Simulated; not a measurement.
H₅B₃N₃ (SMILES B1[N]BNBN1), doublet, at a GFN2-xTB geometry; the program with MP2/STO-3G.

This input is right and runs as meant.

The program was given this input:
Input:
```yaml
crystal:
  periodic: [false, false, false]
  atoms:
    - {symbol: B, position_ang: [-0.91062503, 1.13149532, 0.29076823]}
    - {symbol: N, position_ang: [-1.37695949, -0.12573446, 0.01619112]}
    - {symbol: B, position_ang: [-0.69719392, -1.27831028, -0.27186253]}
    - {symbol: N, position_ang: [0.73883889, -1.11549616, -0.28144257]}
    - {symbol: B, position_ang: [1.35780215, 0.12398515, -0.01596586]}
    - {symbol: N, position_ang: [0.53097538, 1.23144686, 0.26651132]}
    - {symbol: H, position_ang: [-1.57325668, 2.06827039, 0.52850262]}
    - {symbol: H, position_ang: [-1.18458869, -2.32009784, -0.49607420]}
    - {symbol: H, position_ang: [1.29505236, -1.93143915, -0.48782490]}
    - {symbol: H, position_ang: [2.52800212, 0.23083975, -0.02972578]}
    - {symbol: H, position_ang: [0.93489140, 2.13506227, 0.46160388]}
basis:
  gaussian:
    orbitals: STO-3G
magnetization: {spin_polarized: true, initial_magnetization: 1}
correlation: {method: mp2}
```

It converges to -237.74388 Eh.

Edit:
```diff
   gaussian:
-    orbitals: STO-3G
+  orbitals: STO-3G
 magnetization: {spin_polarized: true, initial_magnetization: 1}
```

Problem. What does the program do after this edit?

Solution. The block under gaussian lost its indent. The program stops before any SCF cycle: `Error: YAML parse error: error: line 16 column 11: 'gaussian:' is empty; name the basis at 'orbitals', or remove the key`.

Edit:
```diff
     orbitals: STO-3G
-magnetization: {spin_polarized: true, initial_magnetization: 1}
+magnetization: {spin_polarized: true, initial_magnetization: 2}
 correlation: {method: mp2}
```

Problem. What does the program do after this edit?

Solution. initial_magnetization was given the multiplicity, not the unpaired electrons. The program stops before any SCF cycle: `Error: a molecule whose nuclei and cores have a total charge of 41 cannot have a net charge of 0 together with 2 unpaired electrons`.

Edit:
```diff
     orbitals: STO-3G
-magnetization: {spin_polarized: true, initial_magnetization: 1}
 correlation: {method: mp2}
```

Problem. Predict the outcome of the edited job.

Solution. The magnetization block was left out for an open shell. The run ends without an error, but with the result of another method (restricted open-shell): -237.74287 Eh against -237.74388 Eh for the correct input (0.63 kcal/mol). Signs: <S^2> 0.75 in place of 0.76.

Edit:
```diff
 magnetization: {spin_polarized: true, initial_magnetization: 1}
-correlation: {method: mp2}
+correlation: {method: mp2, frozen_orbitals: {"B": 0}}
```

Problem. Predict the outcome of the edited job.

Solution. frozen_orbitals names only one element. The program stops before any SCF cycle: `Error: "frozen_orbitals" has no count for N`.
